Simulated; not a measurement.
A set of 12 reactions (ligand exchange), with CCSD(T)/CBS values in kJ/mol:

| reaction | ΔE |
| --- | --- |
| `[SiH3][N]([SiH3])[AlH][Cl]` + `CSS` → `CSS[SiH3]` + `[SiH3][NH][AlH][Cl]` | -2.7 |
| `O[Si](O)(O)O[SiH2]F` + `O[SiH2]S` → `O[SiH2]S[SiH2]F` + `O[Si](O)(O)O` | 58.1 |
| `C[CH2][Al]([Cl])[Cl]` + H–F → `[F][Al]([Cl])[Cl]` + `CC` | -177.4 |
| `BC(F)BC` + `CC(N)=O` → `BNC(C)=O` + `CBCF` | -101.1 |
| `C[BH][AlH][SiH2]C` + `BN` → `BN[SiH2]C` + `C[BH][AlH2]` | -40.8 |
| `N=[CH][AlH][CH2][SiH3]` + `C[SiH](N)O` → `C[SiH](N)O[SiH3]` + `[CH3][AlH][CH]=N` | -95.9 |
| `C[N]([GeH3])[SiH2]F` + `OC[SeH]` → `F[SiH2]OC[SeH]` + `C[NH][GeH3]` | -25.5 |
| `SB(Cl)Cl` + `C[SeH]` → `C[Se]B(Cl)Cl` + H₂S | -7.2 |
| `B/C([SiH3])=C\Cl` + `BC(O)O` → `BOC(B)O` + `[SiH3]/C=C/Cl` | -100.2 |
| `BN(CC)C(C)(C)C` + `NC[TeH]` → `BNC[TeH]` + `CCNC(C)(C)C` | -6.3 |
| `O/C(F)=N/[SiH3]` + `OC(O)=[Se]` → `OC(=[Se])O[SiH3]` + `N=C(O)F` | -36.1 |
| `C#[C][Al]([CH3])[CH3]` + H₂Se → `[CH3][Al]([CH3])[SeH]` + `C#C` | -66.2 |

Isolated molecules relaxed with PBE0-D4/def2-TZVP; ΔE leaves out vibrations. CCSD(T)/CBS is the MP2 limit (def2-TZVPP, def2-QZVPP) plus CCSD(T) − MP2 in def2-TZVPP, frozen cores. This one scheme is used for every species. Double bonds are as drawn, so ΔE can hold a change between cis and trans. Functionals use def2-TZVPP. B3LYP here is the variant with VWN-RPA as its local correlation; programs differ in this. Elements past krypton have def2 core potentials. For Ge, Se, Te outer-core shells are correlated without core-valence functions, which leaves a few kJ/mol of doubt a bond. Scalar relativity is left out up to krypton. Each species was taken in one conformer, which may not be the lowest. Close contacts that the SMILES don't draw, and that count in the energies: O···B 1.66 Å in `BC(O)O`; B···O 1.72 Å in `BOC(B)O`.

Q: Give the mean, mean absolute and largest difference (level minus CCSD(T)/CBS, kJ/mol) for: PBE0-D4, B3LYP-D4, ωB97M-V, PBE, r2SCAN, PBE0, B3LYP, HF/def2-TZVPP, SCS-MP2/def2-TZVPP, CCSD/def2-TZVPP, CCSD(T)/def2-TZVPP, HF/CBS(def2), MP2/CBS(def2), CCSD/CBS(def2). (Estimate.)

A: the program gave:
```json
{"level": "PBE0-D4", "mean": "3.6", "mean absolute": "7.1", "largest": "16.4"}
{"level": "B3LYP-D4", "mean": "0.1", "mean absolute": "3.6", "largest": "-6.0"}
{"level": "ωB97M-V", "mean": "1.0", "mean absolute": "2.3", "largest": "6.5"}
{"level": "PBE", "mean": "4.6", "mean absolute": "10.3", "largest": "24.4"}
{"level": "r2SCAN", "mean": "1.4", "mean absolute": "5.5", "largest": "8.8"}
{"level": "PBE0", "mean": "3.1", "mean absolute": "7.3", "largest": "16.9"}
{"level": "B3LYP", "mean": "-0.5", "mean absolute": "6.8", "largest": "-12.7"}
{"level": "HF/def2-TZVPP", "mean": "-5.7", "mean absolute": "14.7", "largest": "-25.3"}
{"level": "SCS-MP2/def2-TZVPP", "mean": "-1.1", "mean absolute": "3.9", "largest": "-9.3"}
{"level": "CCSD/def2-TZVPP", "mean": "0.1", "mean absolute": "3.3", "largest": "7.5"}
{"level": "CCSD(T)/def2-TZVPP", "mean": "1.0", "mean absolute": "1.7", "largest": "4.0"}
{"level": "HF/CBS(def2)", "mean": "-6.1", "mean absolute": "15.9", "largest": "-28.4"}
{"level": "MP2/CBS(def2)", "mean": "-1.3", "mean absolute": "2.4", "largest": "-8.3"}
{"level": "CCSD/CBS(def2)", "mean": "-0.9", "mean absolute": "2.2", "largest": "4.2"}
```

The largest T1 diagnostic in the set is 0.016, for `OC(=[Se])O[SiH3]` (customary mark 0.02).

CCSD(T)/CBS is a level of theory with its own doubt, and the functionals carry their triple-zeta basis error, so these figures describe this set and don't rank the functionals.

Wall-clock times of runs on species here (2 to 24 atoms): PBE0-D4/def2-TZVPP single point (48 runs), 0.15 to 20 s each on 2 to 4 threads, plus one NVIDIA H100 GPU for 6 of the runs; B97M-V/def2-TZVPP single point (40 runs), 0.45 to 25 s each on 2 to 4 threads, plus one NVIDIA H100 GPU for 5 of the runs; wB97M-V/def2-TZVPP single point (48 runs), 0.55 to 21 s each on 2 to 4 threads, plus one NVIDIA H100 GPU for 6 of the runs; MP2/def2-QZVPP single point (39 runs), 3.5 to 45 s each on 2 to 4 threads, plus one NVIDIA H100 GPU for 6 of the runs; PBE0-D4/def2-TZVP relaxation (48 runs), 0.6 s to 3.6 min each on 2 to 4 threads, plus one NVIDIA H100 GPU for 6 of the runs; PBE0-D4/def2-TZVP vibrational analysis (37 runs), 1.2 s to 4.1 min each on 2 to 4 threads, plus one NVIDIA H100 GPU for 2 of the runs. They ran on various AMD EPYC, Arm Neoverse and Intel Xeon processors (where recorded). Some hosts and some GPUs were shared with other jobs. The program was a development build.
